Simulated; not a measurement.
Fm1.625+, configuration [Xe] 4f14 5d10 5f12 6s1.375 6p6 7s1 (fractional occupations, a model configuration).

Method: Dirac Kohn-Sham, PBE, spin-unpolarised, spherical densities, finite nucleus; open shells fill j = l - 1/2 first; Fermi nuclear charge, rms radius 5.89 fm (estimated from 0.836 A^(1/3) + 0.57 fm); computed with a radial shooting solver on a logarithmic mesh with Libxc functionals.

Energy parts (eV):
part                       energy
total                  -949115.65
kinetic                1221452.89
electron-nucleus      -2503795.72
Hartree                 348477.48
exchange-correlation    -15250.31

Orbitals (lengths in bohr, moments of r in powers of bohr; <r^-3> diverges for s and p1/2; r(max) is where P^2 peaks):
orbital	occ.	eigenvalue (eV)	<r^-3>	r(max)
1s1/2	2	-142152.3	-	0.006922
2s1/2	2	-27440.67	-	0.04254
2p1/2	2	-26580.80	-	0.02952
2p3/2	4	-20734.55	48060	0.03955
3s1/2	2	-7115.574	-	0.1207
3p1/2	2	-6712.573	-	0.1110
3p3/2	4	-5336.389	12370	0.1307
3d3/2	4	-4700.918	2221	0.09983
3d5/2	6	-4436.465	1620	0.1049
4s1/2	2	-1906.879	-	0.2676
4p1/2	2	-1718.529	-	0.2626
4p3/2	4	-1344.977	3419	0.2998
4d3/2	4	-1047.252	586.5	0.2864
4d5/2	6	-980.9222	414.9	0.2967
4f5/2	6	-588.5816	107.6	0.2476
4f7/2	8	-570.1610	99.49	0.2520
5s1/2	2	-448.3422	-	0.5444
5p1/2	2	-370.3725	-	0.5552
5p3/2	4	-273.7578	878.3	0.6293
5d3/2	4	-159.5317	129.1	0.6660
5d5/2	6	-145.2502	89.46	0.6892
6s1/2	1.375	-74.3656	-	1.142
6p1/2	2	-51.0480	-	1.235
6p3/2	4	-35.9619	126.7	1.450
5f5/2	6	-20.8859	12.37	0.8170
5f7/2	6	-18.8820	11.02	0.8345
7s1/2	1	-14.4347	-	2.868

The highest occupied level is 7s1/2 at -14.435 eV. The electron density at the nucleus is 1.217e+07 e/bohr^3.

The calculation behind this needed 0.26 s on one thread (processor not recorded).
